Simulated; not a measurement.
Reactions of `C[O][Ga]([NH2])[F]`.

Program: an electronic-structure code. Geometries: PBE0-D4/def2-TZVP. ΔE: electronic, gas phase. CCSD(T)/CBS adds triple-zeta CCSD(T) − MP2 to the extrapolated MP2 energy (def2 sets, frozen cores). This one scheme is used for every species. Elements past krypton have def2 core potentials. For Ga, Ge, I, Mg, Ti outer-core shells are correlated without core-valence functions, which leaves a few kJ/mol of doubt a bond. Scalar relativity is left out up to krypton. One conformer a species, not always the lowest.

```csv
reaction,HF/CBS(def2) (kcal/mol),CCSD/CBS(def2) (kcal/mol),CCSD(T)/CBS(def2) (kcal/mol)
`C[O][Ga]([NH2])[F]` + `[CH3][Mg][F]` → `[NH2][Ga]([F])[F]` + `C[O][Mg][CH3]`,6.0,8.1,8.4
`C[O][Ga]([NH2])[F]` + H₂O → `C[O][Ga]([OH])[F]` + NH₃,-4.1,-1.9,-2.0
`C[O][Ga]([NH2])[F]` + `CC(F)I` → `C[O][Ga]([CH3])[NH2]` + `FC(F)I`,33.4,30.3,29.9
`C[O][Ga]([NH2])[F]` + `[NH2][Ti]([NH2])([NH2])[Cl]` → `C[O][Ga]([F])[Cl]` + `[NH2][Ti]([NH2])([NH2])[NH2]`,8.0,9.7,10.6
`C[O][Ga]([NH2])[F]` + `CB(Cl)Cl` → `C[O][Ga]([CH3])[F]` + `NB(Cl)Cl`,-16.5,-17.4,-17.5
`C[O][Ga]([NH2])[F]` + `CN[SiH2]CN` → `C[NH][Ga]([NH2])[F]` + `CO[SiH2]CN`,-7.9,-7.8,-7.5
`C[O][Ga]([NH2])[F]` + HCl → `C[O][Ga]([F])[Cl]` + NH₃,-19.4,-16.0,-16.0
`C[O][Ga]([NH2])[F]` + GeH₄ → `[NH2][Ga]([F])[GeH3]` + CH₃OH,4.2,0.1,0.1
`C[O][Ga]([NH2])[F]` + `NC(F)(F)S` → `C[O][Ga]([F])[SH]` + `NC(N)(F)F`,-26.1,-22.7,-22.3
`C[O][Ga]([NH2])[F]` + `FC[SiH2]O[SiH3]` → `[NH2][Ga]([F])[O][SiH3]` + `CO[SiH2]CF`,-1.2,-0.5,-0.5
```

Largest T1 diagnostic: 0.025, for `[NH2][Ti]([NH2])([NH2])[Cl]`.

Wall times of runs on species here (2 to 15 atoms): PBE0-D4/def2-TZVP relaxation (29 runs), 0.65 s to 2.7 min each on 2 to 4 threads, plus one NVIDIA H100 GPU for 6 of the runs; PBE0-D4/def2-TZVP vibrational analysis (23 runs), 0.8 s to 3.8 min each on 2 to 4 threads, plus one NVIDIA H100 GPU for 4 of the runs. They ran on various AMD EPYC, Arm Neoverse and Intel Xeon processors (where recorded). Some hosts and some GPUs were shared, and the program was a development build.
